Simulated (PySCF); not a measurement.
Computed with PySCF with r2SCAN-D4/def2-TZVP. Gas-phase values, no solvent. One relaxed conformer stands for a flexible species; it need not be the lowest. Delta-SCF ions had no search for a lower state. Excitations are Tamm–Dancoff values on a coarser integration grid. The basis has no diffuse functions, so Rydberg states are missing or too high.

Reference species (SMILES): `N=C=CN` (neutral, multiplicity 1).

```json
{
  "T1 excitation (TDA)": "3.07 eV",
  "S1–T1 gap (TDA)": "0.60 eV",
  "vertical ionisation energy (Delta-SCF)": "7.98 eV",
  "HOMO": "-4.81 eV"
}
```

After one change: the T1 excitation (TDA) increases by 0.77 eV; the S1–T1 gap (TDA) goes up by 0.26 eV; the vertical ionisation energy (Delta-SCF) rises by 1.88 eV; the HOMO decreases by 1.85 eV.

### Question
What was changed between the two runs? The new species is one of these.
A. `[H]/N=C/C=N/[H]` (N–C–C–N torsion 180°)
B. `NC#CN`
C. `[H]/N=C/N=C` (C–N–C–N torsion 52°)
D. `CNC#N`

### Answer
C, `[H]/N=C/N=C` (C–N–C–N torsion 52°)
